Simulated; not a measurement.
Reactions of C4H8Si (`C#CCC[SiH3]`).

Gas-phase electronic energies from the program, PBE0-D4/def2-TZVP geometries. CBS: MP2 limit from def2 TZ/QZ plus the TZ coupled-cluster correction, frozen cores. This one scheme is used for every species. Functionals use def2-TZVPP. For Br, Se outer-core shells are correlated without core-valence functions, which leaves a few kJ/mol of doubt a bond. Scalar relativity is left out up to krypton. Each species was taken in one conformer, which may not be the lowest.

| reaction | r2SCAN-D4 (kJ/mol) | ωB97M-V (kJ/mol) |
| --- | --- | --- |
| `C#CCC[SiH3]` + `FC1=C(Br)C1` → `[SiH3]C1=C(Br)C1` + `C#CCCF` | -55 | -55 |
| `C#CCC[SiH3]` + `OC(O)=S` → `OC(=S)OC[SiH3]` + `C#CC` | 48 | 50 |
| `C#CCC[SiH3]` + `CO[SiH2][AlH2]` → `[AlH2][SiH2]O[SiH3]` + `C#CCCC` | -163 | -163 |
| `C#CCC[SiH3]` + H₂S → `C#CCCS` + SiH₄ | 37 | 37 |
| `C#CCC[SiH3]` + H₂Se → `C#CC[SeH]` + `C[SiH3]` | 0 | 3 |
| `C#CCC[SiH3]` + `[NH2][Al]([NH2])[F]` → `[NH2][Al]([F])[NH][SiH3]` + `C#CCC` | -68 | -67 |
| `C#CCC[SiH3]` + `N[SiH2][SeH]` → `N[SiH]([SiH3])[SeH]` + `C#CCC` | -11 | -2 |
| `C#CCC[SiH3]` + `O=CO` → `C#CC(=O)O` + `CC[SiH3]` | -1 | 7 |
| `C#CCC[SiH3]` + `BC(=C)CC` → `BC(=C)C[SiH3]` + `C#CCCC` | -10 | -8 |
| `C#CCC[SiH3]` + `CO[Si](O)(O)O` → `CO[Si](O)(O)O[SiH3]` + `C#CCC` | -120 | -121 |

(1) Give the CCSD(T)/CBS values in the same order. (Best estimate.)

Largest T1 diagnostic: 0.016, for `C#CC(=O)O`.

## Answers

(1) The program gave: -60, 52, -169, 37, 2, -68, -6, 7, -8, -122 kJ/mol.

Wall times of runs on species here (3 to 15 atoms): PBE0-D4/def2-TZVPP single point (28 runs), 0.25 to 4.8 s each on 2 to 4 threads, plus one NVIDIA H100 GPU for 2 of the runs; PBE0-D4/def2-TZVP vibrational analysis (20 runs), 2.9 s to 3.9 min each on 2 to 4 threads. They ran on various AMD EPYC, Arm Neoverse and Intel Xeon processors (where recorded). Some hosts and some GPUs were shared with other jobs. The program was a development build.
